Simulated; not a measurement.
```yaml
crystal:
  periodic: [false, false, false]
  atoms:
    - {symbol: O, position_ang: [0.304177, -1.267676, -1.570523]}
    - {symbol: C, position_ang: [-0.470251, -0.301173, -1.352958]}
    - {symbol: C, position_ang: [-0.208648, 1.002813, -1.884359]}
    - {symbol: S, position_ang: [1.349489, 1.970175, 0.240174]}
    - {symbol: C, position_ang: [2.893945, 1.590046, -0.699657]}
    - {symbol: C, position_ang: [3.144701, 0.093090, -0.505378]}
    - {symbol: C, position_ang: [2.801431, -0.209187, 0.957847]}
    - {symbol: C, position_ang: [1.422707, 0.408960, 1.221765]}
    - {symbol: C, position_ang: [-1.671873, -0.509986, -0.463917]}
    - {symbol: C, position_ang: [-1.991991, -1.835530, -0.099650]}
    - {symbol: C, position_ang: [-3.071994, -2.103760, 0.748652]}
    - {symbol: C, position_ang: [-3.844648, -1.046490, 1.259671]}
    - {symbol: C, position_ang: [-3.528993, 0.277408, 0.914065]}
    - {symbol: C, position_ang: [-2.453007, 0.544796, 0.055513]}
    - {symbol: H, position_ang: [-0.922489, 1.833508, -1.812535]}
    - {symbol: H, position_ang: [0.639494, 1.108588, -2.575599]}
    - {symbol: H, position_ang: [2.743171, 1.882381, -1.757217]}
    - {symbol: H, position_ang: [3.710636, 2.211638, -0.277517]}
    - {symbol: H, position_ang: [2.471744, -0.490559, -1.168874]}
    - {symbol: H, position_ang: [4.194641, -0.167126, -0.753379]}
    - {symbol: H, position_ang: [3.558055, 0.245108, 1.633260]}
    - {symbol: H, position_ang: [2.780681, -1.298940, 1.162541]}
    - {symbol: H, position_ang: [0.608897, -0.258013, 0.873918]}
    - {symbol: H, position_ang: [1.242671, 0.658146, 2.285468]}
    - {symbol: H, position_ang: [-1.358179, -2.638332, -0.504830]}
    - {symbol: H, position_ang: [-3.315043, -3.143294, 1.018514]}
    - {symbol: H, position_ang: [-4.692130, -1.254569, 1.930733]}
    - {symbol: H, position_ang: [-4.125526, 1.109600, 1.318197]}
    - {symbol: H, position_ang: [-2.211657, 1.588389, -0.193969]}
basis:
  gaussian: {orbitals: def2-TZVP, initial_orbitals: start.molden}
magnetization: {spin_polarized: true, initial_magnetization: 1}
hamiltonian: {xc: pbe0, dispersion: d4}
scf: {omitted_lower_state_checks: [starts]}
output: {orbitals: {seedname: orbitals}}
```

The file start.molden holds the orbitals of an earlier run on this structure, at another level or in another basis.

```sh
$ dft run in.yaml --threads 4 --pin off --events-out ev --progress --plain --max-ram 6963MiB
```

(1) Does this run fit into the memory that it is given?

Results:

(1) No. It has 530 basis functions, and the program plans for 9 GiB where 7 GiB are given.

The PBE0-D4/def2-TZVP single point behind this (29 atoms in its input) lasted 18 s of wall time on 4 threads of Arm Neoverse V1. The host was shared, so the time is rough. The program was a development build.
